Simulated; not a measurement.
Cu+, 28 electrons, occupied as [Ne] 3p6 3d10 4s2 (not the ground configuration). Method: non-relativistic Kohn-Sham, LDA (Slater exchange, Perdew-Wang correlation), spin-unpolarised, spherical densities, point nucleus; computed with a radial shooting solver on a logarithmic mesh with Libxc functionals.

Local quantities along the radius. ELF = 1/(1 + alpha^2) is the electron localisation function; alpha = (tau - tau_W)/tau_unif compares the Pauli kinetic energy density with that of the uniform gas; r v_xc is r times the local exchange-correlation potential (hartree bohr).

r (bohr),ELF,alpha,r v_xc
0.00173,1.000,0.01563,-0.04215
0.002253,1.000,0.01628,-0.05434
0.002957,1.000,0.01720,-0.07036
0.003851,1.000,0.01844,-0.09006
0.005014,1.000,0.02019,-0.1147
0.006581,0.999,0.02282,-0.1461
0.00857,0.999,0.02667,-0.1831
0.01116,0.999,0.03268,-0.2269
0.01465,0.998,0.04300,-0.2787
0.01907,0.996,0.06088,-0.3338
0.02483,0.991,0.09540,-0.3902
0.0326,0.971,0.1722,-0.4442
0.04245,0.892,0.3477,-0.4867
0.05527,0.640,0.7503,-0.5172
0.07255,0.340,1.392,-0.5479
0.09447,0.320,1.456,-0.6053
0.123,0.552,0.9004,-0.7011
0.1615,0.762,0.5592,-0.8031
0.2102,0.769,0.5474,-0.8554
0.2738,0.508,0.9845,-0.8452
0.3593,0.240,1.782,-0.8399
0.4679,0.404,1.215,-0.9340
0.6093,0.639,0.7517,-1.050
0.7997,0.653,0.7292,-1.078
1.041,0.487,1.026,-1.001
1.356,0.261,1.682,-0.8778
1.78,0.215,1.913,-0.7815
2.318,0.418,1.179,-0.7204
3.018,0.714,0.6326,-0.6289
3.961,0.848,0.4236,-0.4753
5.158,0.852,0.4168,-0.2972
6.716,0.712,0.6355,-0.1424

On this mesh the ELF has minima near r = 0.082, 0.36, 1.6 bohr, which separate the shells, and maxima near 0.18 (0.79), 0.70 (0.67), 4.5 (0.86).

The run behind this took 0.09 s (wall time) on one thread (processor not recorded).
